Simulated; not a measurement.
All-electron atom: the lawrencium ion Lr4+ in [Hg] 5f14 6p5 (not the ground configuration).

Method: Dirac Kohn-Sham, PBEsol, spin-unpolarised, spherical densities, point nucleus; open shells fill j = l - 1/2 first; computed with a radial shooting solver on a logarithmic mesh with Libxc functionals.

Energy parts (eV):
total: -1027857.78
kinetic: 1366829.31
electron-nucleus: -2751133.76
Hartree: 372376.86
exchange-correlation: -15930.18

Orbitals (lengths in bohr, moments of r in powers of bohr; r(90%) holds 90 % of the orbital's charge):
orbital	occ.	eigenvalue (eV)	r(90%)
1s1/2	2	-153841.3	0.0214
2s1/2	2	-30084.77	0.0751
2p1/2	2	-29088.33	0.0643
2p3/2	4	-22245.46	0.0801
3s1/2	2	-7883.429	0.183
3p1/2	2	-7435.662	0.175
3p3/2	4	-5812.594	0.204
3d3/2	4	-5146.540	0.181
3d5/2	6	-4843.162	0.189
4s1/2	2	-2163.403	0.380
4p1/2	2	-1956.279	0.380
4p3/2	4	-1509.748	0.435
4d3/2	4	-1194.540	0.436
4d5/2	6	-1116.977	0.451
4f5/2	6	-701.4726	0.440
4f7/2	8	-679.5493	0.447
5s1/2	2	-537.1291	0.754
5p1/2	2	-450.5223	0.781
5p3/2	4	-331.6796	0.899
5d3/2	4	-208.0215	0.997
5d5/2	6	-190.6994	1.04
5f5/2	6	-53.3373	1.50
5f7/2	8	-50.6267	1.55
6s1/2	2	-111.0248	1.65
6p1/2	2	-84.4100	1.83
6p3/2	3	-64.8354	2.18

The highest occupied level is 5f7/2 at -50.627 eV. The density falls to 0.001 e/bohr^3 at r = 3.09 bohr.

The calculation behind this took 0.29 s (wall time) on one thread of Arm Neoverse N1. The host was shared with other jobs, which can slow a run.
